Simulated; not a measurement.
Ca+, configuration [Ar] 4s1. Method: non-relativistic Kohn-Sham, TPSS, spin-polarised, spherical densities, point nucleus; open shells are filled with parallel spins first; meta-GGA in the generalised Kohn-Sham scheme; computed with a radial shooting solver on a logarithmic mesh with Libxc functionals.

Local quantities along the radius. ELF = 1/(1 + alpha^2) is the electron localisation function; alpha = (tau - tau_W)/tau_unif compares the Pauli kinetic energy density with that of the uniform gas (summed over spins).

```
   r/bohr * ELF (the largest magnitude, 1, reaches the edge; | marks zero)
 0.003281 |                                                      *
 0.003759 |                                                      *
 0.004307 |                                                      *
 0.004934 |                                                      *
 0.005608 |                                                      *
 0.006425 |                                                      *
 0.007361 |                                                      *
 0.008434 |                                                      *
 0.009585 |                                                      *
  0.01098 |                                                      *
  0.01258 |                                                      *
  0.01441 |                                                      *
  0.01638 |                                                      *
  0.01877 |                                                      *
   0.0215 |                                                      *
  0.02464 |                                                      *
    0.028 |                                                      *
  0.03208 |                                                      *
  0.03675 |                                                      *
  0.04211 |                                                     *
  0.04786 |                                                     *
  0.05483 |                                                    *
  0.06282 |                                                 *
  0.07197 |                                            *
   0.0818 |                                   *
  0.09371 |                         *
   0.1074 |                *
    0.123 |             *
   0.1398 |              *
   0.1602 |                    *
   0.1835 |                            *
   0.2102 |                                     *
   0.2389 |                                          *
   0.2738 |                                             *
   0.3136 |                                              *
   0.3593 |                                            *
   0.4084 |                                       *
   0.4679 |                         *
   0.5361 |         *
   0.6142 |     *
    0.698 |        *
   0.7997 |                        *
   0.9162 |                                        *
     1.05 |                                              *
    1.193 |                                               *
    1.367 |                                              *
    1.566 |                                          *
    1.794 |                                *
    2.039 |                 *
    2.336 |       *
    2.676 |       *
    3.066 |                     *
    3.485 |                                           *
    3.993 |                                                    *
    4.574 |                                                      *
    5.241 |                                                      *
    5.957 |                                                      *
    6.824 |                                                      *
    7.819 |                                                      *
    8.958 |                                                      *
    10.18 |                                                      *
```

On this mesh the ELF has minima near r = 0.12, 0.61, 2.7 bohr, which separate the shells, and maxima near 0.31 (0.85), 1.2 (0.88).

Self-consistent cycle (total energy in hartree, residual of the potential): 1: -677.150387, 2e+00; 2: -677.294641, 1e+00; 3: -677.365315, 2e-01; 4: -677.366660, 1e-02; 5: -677.366696, 5e-03; 6: -677.366704, 9e-04; 7: -677.366706, 2e-04; 8: -677.366706, 6e-05; 9: -677.366706, 5e-06; 10: -677.366706, 1e-06.

Timing: the calculation behind this took 0.17 s on one thread (processor not recorded).
